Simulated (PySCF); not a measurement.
These are PBE-D3(BJ)/def2-TZVP // r2SCAN-D4/def2-SVP (PySCF) values and carry that method's errors. Gas-phase values, no solvent. 

Reference species: [Hf(CH3)(Br)3] (neutral, multiplicity 1).

```yaml
coordination_number: 4
mean_distance_from_the_central_atom_to_its_bonded_neighbours: 2.413 Å
LUMO: -2.83 eV
HOMO: -7.25 eV
```

After one change: the coordination number stays essentially unchanged; the mean distance from the central atom to its bonded neighbours falls by 0.195 Å; the LUMO rises by 1.45 eV; the HOMO rises by 1.18 eV.

Question: Name the change that produced these shifts. The new species is one of these.
(A) [Hf(CH3)3(Br)]
(B) [Hf(CH3)2(Br)2]
(C) [Hf(Br)4]
(D) [Hf(CH3)4]

Answer: D, [Hf(CH3)4]
